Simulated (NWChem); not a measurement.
System: C$_{2}$H$_{5}$FO$_{2}$Si; SMILES O=CCO[SiH2]F

NWChem input:

```
start job
memory heap 200 mb stack 900 mb global 1100 mb
geometry units angstroms noautoz
  O      0.197178    -3.296503    -0.228485
  C     -0.162326    -2.249052     0.229274
  C      0.269865    -0.907560    -0.320926
  O     -0.346397     0.118054     0.403681
  Si    -0.447990     1.706330    -0.035545
  F      1.016781     2.395137     0.037368
  H     -0.850823    -2.171930     1.111597
  H      1.372780    -0.852467    -0.253181
  H      0.013810    -0.882213    -1.398486
  H     -1.334141     2.357262     0.953174
  H     -0.903440     1.821418    -1.446931
end
basis spherical
  O library def2-svp
  C library def2-svp
  Si library def2-svp
  F library def2-svp
  H library def2-svp
end
dft
  xc b3lyp
  iterations 150
end
task dft gradient
```

Parts of the log:

```
             Northwest Computational Chemistry Package (NWChem) 7.3.0
             --------------------------------------------------------

 C1  symmetry detected

                             Geometry "geometry" -> ""
                             -------------------------

 Output coordinates in angstroms (scale by  1.889725989 to convert to a.u.)

  No.       Tag          Charge          X              Y              Z
 ---- ---------------- ---------- -------------- -------------- --------------
    1 O                    8.0000     0.29851468    -3.31836178    -0.09895637
    2 C                    6.0000    -0.16852745    -2.27184118     0.25119546
    3 C                    6.0000     0.33690220    -0.93061169    -0.23331895
    4 O                    8.0000    -0.43497980     0.09263726     0.32692921
    5 Si                  14.0000    -0.47993651     1.66879975    -0.16251126
    6 F                    9.0000     0.92472192     2.39681130     0.18714480
    7 H                    1.0000    -1.02256814    -2.19536410     0.97454570
    8 H                    1.0000     1.40194499    -0.84550048     0.05388494
    9 H                    1.0000     0.30332170    -0.93310148    -1.34066186
   10 H                    1.0000    -1.56136254     2.31572410     0.61114755
   11 H                    1.0000    -0.64324979     1.74425728    -1.63910373

 Effective nuclear repulsion energy (a.u.)     292.1568461449

                                 NWChem DFT Module
                                 -----------------

 Summary of "ao basis" -> "ao basis" (spherical)
 ------------------------------------------------------------------------------
       Tag                 Description            Shells   Functions and Types
 ---------------- ------------------------------  ------  ---------------------
 O                          def2-svp                 6       14   3s2p1d
 C                          def2-svp                 6       14   3s2p1d
 Si                         def2-svp                 8       18   4s3p1d
 F                          def2-svp                 6       14   3s2p1d
 H                          def2-svp                 3        5   2s1p

            General Information
            -------------------
          SCF calculation type: DFT
          Wavefunction type:  closed shell.
          No. of atoms     :    11
          No. of electrons :    56
           Alpha electrons :    28
            Beta electrons :    28
          Charge           :     0
          Spin multiplicity:     1
          Use of symmetry is: off; symmetry adaption is: off
          Maximum number of iterations: 150
          AO basis - number of functions:   113
                     number of shells:    53
          Convergence on energy requested:  1.00D-06
          Convergence on density requested:  1.00D-05
          Convergence on gradient requested:  5.00D-04

              XC Information
              --------------
                         B3LYP Method XC Potential
                     Hartree-Fock (Exact) Exchange  0.200
                        Slater Exchange Functional  0.800 local
                    Becke 1988 Exchange Functional  0.720 non-local
              Lee-Yang-Parr Correlation Functional  0.810
                  VWN I RPA Correlation Functional  0.190 local

             Grid Information
             ----------------
          Grid used for XC integration:  medium
          Radial quadrature: Mura-Knowles
          Angular quadrature: Lebedev.
          Tag              B.-S. Rad. Rad. Pts. Rad. Cut. Ang. Pts.
          ---              ---------- --------- --------- ---------
          O                   0.60       49          14.0       434
          C                   0.70       49          12.0       434
          Si                  1.10       88          11.0       590
          F                   0.50       49          12.0       434
          H                   0.35       45          12.0       434
          Grid pruning is: on
          Number of quadrature shells:   558
          Spatial weights used:  Erf1

      Superposition of Atomic Density Guess
      -------------------------------------

 Sum of atomic energies:        -615.15937954

      Non-variational initial energy
      ------------------------------

 Total energy =    -617.499114
 1-e energy   =   -1430.120477
 2-e energy   =     520.464517
 HOMO         =      -0.313525
 LUMO         =      -0.022207

   convergence    iter        energy       DeltaE   RMS-Dens  Diis-err
 ---------------- ----- ----------------- --------- --------- ---------
 d= 0,ls=0.0,diis     1   -618.5806359867 -9.11D+02  2.07D-02  1.39D+00
 d= 0,ls=0.0,diis     2   -618.2317205704  3.49D-01  1.40D-02  5.26D+00
 d= 0,ls=0.0,diis     3   -618.7405717483 -5.09D-01  2.74D-03  9.98D-02
 d= 0,ls=0.0,diis     4   -618.7458357360 -5.26D-03  1.25D-03  4.94D-02
 d= 0,ls=0.0,diis     5   -618.7501925794 -4.36D-03  2.31D-04  9.67D-04
  Resetting Diis
 d= 0,ls=0.0,diis     6   -618.7502834491 -9.09D-05  6.01D-05  7.62D-05
 d= 0,ls=0.0,diis     7   -618.7502907411 -7.29D-06  4.29D-05  1.14D-05
 d= 0,ls=0.0,diis     8   -618.7502888812  1.86D-06  2.65D-05  3.25D-05
 d= 0,ls=0.0,diis     9   -618.7502917314 -2.85D-06  4.04D-06  3.33D-07
 d= 0,ls=0.0,diis    10   -618.7502917604 -2.89D-08  1.19D-06  3.54D-08

         Total DFT energy =     -618.750291760353
      One electron energy =    -1433.570104079352
           Coulomb energy =      584.018674510189
    Exchange-Corr. energy =      -61.355708336140
 Nuclear repulsion energy =      292.156846144949

 Numeric. integr. density =       56.000014116594

                       DFT Final Molecular Orbital Analysis
                       ------------------------------------

 Vector   26  Occ=2.000000D+00  E=-3.445328D-01
              MO Center= -4.6D-01,  9.0D-01, -1.1D-01, r^2= 3.9D+00
   Bfn.  Coefficient  Atom+Function         Bfn.  Coefficient  Atom+Function
  ----- ------------  ---------------      ----- ------------  ---------------
    46      0.315125   4 O  px              109     -0.252583  11 H  s
   104      0.234923  10 H  s                49      0.224838   4 O  px
   105      0.195217  10 H  s                80      0.189529   6 F  pz
    66      0.186564   5 Si pz              110     -0.175471  11 H  s
    48     -0.148270   4 O  pz               47      0.138297   4 O  py

 Vector   27  Occ=2.000000D+00  E=-3.218772D-01
              MO Center= -1.3D-01, -5.0D-02, -6.9D-02, r^2= 2.7D+00
   Bfn.  Coefficient  Atom+Function         Bfn.  Coefficient  Atom+Function
  ----- ------------  ---------------      ----- ------------  ---------------
    48      0.413514   4 O  pz               51      0.312219   4 O  pz
    46      0.287236   4 O  px               49      0.216588   4 O  px
    99      0.208797   9 H  s                94     -0.203677   8 H  s
    34     -0.167383   3 C  pz              110      0.161656  11 H  s
   109      0.155149  11 H  s               100      0.137340   9 H  s

 Vector   28  Occ=2.000000D+00  E=-2.704087D-01
              MO Center=  6.2D-02, -2.7D+00,  7.3D-02, r^2= 2.0D+00
   Bfn.  Coefficient  Atom+Function         Bfn.  Coefficient  Atom+Function
  ----- ------------  ---------------      ----- ------------  ---------------
     4      0.354694   1 O  px               31     -0.321278   3 C  s
     6     -0.318735   1 O  pz                5      0.272110   1 O  py
    89      0.251688   7 H  s                 7      0.248630   1 O  px
     9     -0.223605   1 O  pz               90      0.217751   7 H  s
     8      0.208059   1 O  py               33      0.208986   3 C  py

 Vector   29  Occ=0.000000D+00  E=-4.218228D-02
              MO Center=  4.3D-02, -2.4D+00,  7.3D-02, r^2= 2.0D+00
   Bfn.  Coefficient  Atom+Function         Bfn.  Coefficient  Atom+Function
  ----- ------------  ---------------      ----- ------------  ---------------
    23      0.403586   2 C  pz               20      0.389068   2 C  pz
   100      0.357046   9 H  s                21      0.343897   2 C  px
    95     -0.345300   8 H  s                 9     -0.330997   1 O  pz
    18      0.330431   2 C  px                6     -0.312555   1 O  pz
     7     -0.282166   1 O  px                4     -0.267181   1 O  px

 Vector   30  Occ=0.000000D+00  E= 2.849120D-02
              MO Center= -6.7D-01,  1.7D+00, -3.3D-01, r^2= 3.7D+00
   Bfn.  Coefficient  Atom+Function         Bfn.  Coefficient  Atom+Function
  ----- ------------  ---------------      ----- ------------  ---------------
    68      0.924224   5 Si py               67      0.565557   5 Si px
    45      0.494802   4 O  s                77     -0.393367   6 F  s
   100     -0.314468   9 H  s                31      0.237811   3 C  s
    37     -0.238295   3 C  pz               65      0.200325   5 Si py
    81      0.155451   6 F  px               78     -0.146507   6 F  px

 Vector   31  Occ=0.000000D+00  E= 3.399110D-02
              MO Center=  5.8D-02,  9.5D-01, -2.1D-01, r^2= 4.6D+00
   Bfn.  Coefficient  Atom+Function         Bfn.  Coefficient  Atom+Function
  ----- ------------  ---------------      ----- ------------  ---------------
    31      1.113545   3 C  s                67     -0.814264   5 Si px
    95     -0.610723   8 H  s               100     -0.574027   9 H  s
    68      0.490060   5 Si py              105     -0.462709  10 H  s
    45      0.399527   4 O  s                69     -0.376794   5 Si pz
    17     -0.356850   2 C  s               110     -0.356010  11 H  s

     Multipole analysis of the density
     ---------------------------------

     L   x y z        total         alpha         beta         nuclear
     -   - - -        -----         -----         ----         -------
     0   0 0 0     -0.000000    -28.000000    -28.000000     56.000000

     1   1 0 0     -0.402332     -0.201166     -0.201166      0.000000
     1   0 1 0      0.567516      0.283758      0.283758     -0.000000
     1   0 0 1     -0.219903     -0.109951     -0.109951     -0.000000

     2   2 0 0    -30.791343    -51.023180    -51.023180     71.255018
     2   1 1 0     -0.923952      4.997261      4.997261    -10.918474
     2   1 0 1      0.258191      1.339130      1.339130     -2.420068
     2   0 2 0    -39.702295   -430.212283   -430.212283    820.722270
     2   0 1 1     -1.374394      1.794111      1.794111     -4.962616
     2   0 0 2    -30.364824    -29.705482    -29.705482     29.046140

            General Information
            -------------------
          SCF calculation type: DFT
          Wavefunction type:  closed shell.
          No. of atoms     :    11
          No. of electrons :    56
           Alpha electrons :    28
            Beta electrons :    28
          Charge           :     0
          Spin multiplicity:     1
          Use of symmetry is: off; symmetry adaption is: off
          Maximum number of iterations: 150
          AO basis - number of functions:   113
                     number of shells:    53
          Convergence on energy requested:  1.00D-06
          Convergence on density requested:  1.00D-05
          Convergence on gradient requested:  5.00D-04

              XC Information
              --------------
                         B3LYP Method XC Potential
                     Hartree-Fock (Exact) Exchange  0.200
                        Slater Exchange Functional  0.800 local
                    Becke 1988 Exchange Functional  0.720 non-local
              Lee-Yang-Parr Correlation Functional  0.810
                  VWN I RPA Correlation Functional  0.190 local

             Grid Information
             ----------------
          Grid used for XC integration:  medium
          Radial quadrature: Mura-Knowles
          Angular quadrature: Lebedev.
          Tag              B.-S. Rad. Rad. Pts. Rad. Cut. Ang. Pts.
          ---              ---------- --------- --------- ---------
          O                   0.60       49          14.0       434
          C                   0.70       49          12.0       434
          Si                  1.10       88          11.0       590
          F                   0.50       49          12.0       434
          H                   0.35       45          12.0       434
          Grid pruning is: on
          Number of quadrature shells:   558
          Spatial weights used:  Erf1

          Convergence Information
          -----------------------
          Convergence aids based upon iterative change in
          total energy or number of iterations.
          Levelshifting, if invoked, occurs when the
          HOMO/LUMO gap drops below (HL_TOL):  1.00D-02
          DIIS, if invoked, will attempt to extrapolate
          using up to (NFOCK): 10 stored Fock matrices.

                    Damping( 0%)  Levelshifting(0.5)       DIIS
                  --------------- ------------------- ---------------
          dE  on:    start            ASAP                start
          dE off:    2 iters        150 iters           150 iters

                            NWChem DFT Gradient Module
                            --------------------------

  charge          =   0.00
  wavefunction    = closed shell

                         DFT ENERGY GRADIENTS

    atom               coordinates                        gradient
                 x          y          z           x          y          z
   1 O       0.564111  -6.270795  -0.187000   -0.002450   0.006163   0.001804
   2 C      -0.318471  -4.293157   0.474691    0.003022  -0.001293  -0.002557
   3 C       0.636653  -1.758601  -0.440909   -0.003755   0.001497   0.002706
   4 O      -0.821993   0.175059   0.617807    0.002920  -0.003109  -0.002395
   5 Si     -0.906948   3.153574  -0.307102    0.003129  -0.001955   0.001010
   6 F       1.747471   4.529317   0.353652   -0.002267  -0.001278  -0.000558
   7 H      -1.932374  -4.148637   1.841624    0.000594  -0.000033  -0.000490
   8 H       2.649292  -1.597764   0.101828   -0.000709  -0.000064  -0.000021
   9 H       0.573195  -1.763306  -2.533484   -0.000121  -0.000065   0.000623
  10 H      -2.950547   4.376084   1.154901   -0.000451   0.000190   0.000518
  11 H      -1.215566   3.296168  -3.097457    0.000087  -0.000052  -0.000640
```

Level: B3LYP/def2-SVP. All runs use the structure optimised with PBE0/def2-SVP.
